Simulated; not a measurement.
Start from `OC1CB1F` and change one atom or group to get `OC1(O)CB1F`.

PBE0-D4/def2-TZVP geometries, multiplicity 1. Each molecule was computed in one conformer, which needn't be the lowest.

```json
{"property": "HOMO–LUMO gap (ωB97M-V/def2-TZVPP) / eV", "`OC1CB1F`": "10.58"}
{"property": "HOMO energy (PBE/def2-TZVPP) / eV", "`OC1CB1F`": "-5.62"}
{"property": "LUMO energy (ωB97M-V/def2-TZVPP) / eV", "`OC1CB1F`": "1.18"}
{"property": "LUMO energy (PBE0/def2-TZVPP) / eV", "`OC1CB1F`": "-0.89"}
{"property": "HOMO–LUMO gap (PBE0/def2-TZVPP) / eV", "`OC1CB1F`": "6.18"}
{"property": "HOMO energy (PBE0/def2-TZVPP) / eV", "`OC1CB1F`": "-7.07"}
```

Q: What does the change do to each property? (Estimate.)

A: The calculation gave: 
| property | `OC1(O)CB1F` | shift |
| --- | --- | --- |
| HOMO–LUMO gap (ωB97M-V/def2-TZVPP) / eV | 10.97 | 0.39 |
| HOMO energy (PBE/def2-TZVPP) / eV | -6.07 | -0.45 |
| LUMO energy (ωB97M-V/def2-TZVPP) / eV | 1.24 | 0.06 |
| LUMO energy (PBE0/def2-TZVPP) / eV | -0.90 | -0.01 |
| HOMO–LUMO gap (PBE0/def2-TZVPP) / eV | 6.54 | 0.36 |
| HOMO energy (PBE0/def2-TZVPP) / eV | -7.44 | -0.37 |

The zero-point energy changes by 12.0 kJ/mol with +3 modes.

Positive LUMOs are unbound, so they and the gaps depend on the basis.

Wall-clock times of runs on species here (9 to 10 atoms): PBE0-D4/def2-TZVPP single point (2 runs), 2.5 to 3.4 s each; PBE0-D4/def2-TZVP vibrational analysis (2 runs), 1.8 to 2.4 min each. They ran on 2 to 4 threads of Arm Neoverse V1 (where recorded). Some hosts were shared with other jobs. The program was a development build.
